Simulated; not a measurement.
Ligand exchange: BH(CH3)(SH) + In(SH)3 → BH(SH)2 + In(CH3)(SH)2

Species: BH(CH3)(SH), singlet; In(SH)3, singlet; BH(SH)2, singlet; In(CH3)(SH)2, singlet. The partners trade CH3 for SH: B–CH3 and In–SH bonds give way to B–SH and In–CH3.

Shapes, held fixed at every level: PBE0-D4/def2-TZVP. Flexible molecules stand in one conformer, not always the lowest. Programs: an electronic-structure code. Electronic energies: no zero-point or thermal term.

| level | kind | ΔE (kJ/mol) | less CCSD(T)/def2-TZVPP |
| --- | --- | --- | --- |
| r2SCAN-D4/def2-TZVPP | meta-GGA | +30.6 | +2.5 |
| PBE0-D4/def2-TZVPP | global hybrid | +31.2 | +3.1 |
| r2SCAN0-D4/def2-TZVPP | global hybrid | +33.5 | +5.4 |
| wB97X-V/def2-TZVPP | range-separated hybrid | +32.2 | +4.1 |
| MP2/def2-TZVPP | perturbation theory | +25.9 | -2.2 |
| CCSD(T)/def2-SVP | coupled cluster or CI | +30.8 | +2.7 |
| CCSD/def2-TZVPP | coupled cluster or CI | +30.8 | +2.7 |
| CCSD(T)/def2-TZVPP | coupled cluster or CI | +28.1 | 0.0 |

The highest level, CCSD(T)/def2-TZVPP, gives ΔE = +28.1 kJ/mol; the levels span +25.9 to +33.5. The column of differences is taken from that level and isn't an error. No measured value is set beside it here. For atoms past krypton def2 sets carry core potentials with scalar relativity. Outer-core shells of In are correlated, in sets that cover them unevenly.

Run times: 27 timed runs behind this (inputs of 6 to 9 atoms) needed 0.95 s to 1.7 min of wall time each (median 4.4 s), on 2 to 4 threads of Intel Xeon Platinum 8375C or Intel Xeon Platinum 8488C (where recorded). Some hosts were shared, and the program was a development build.
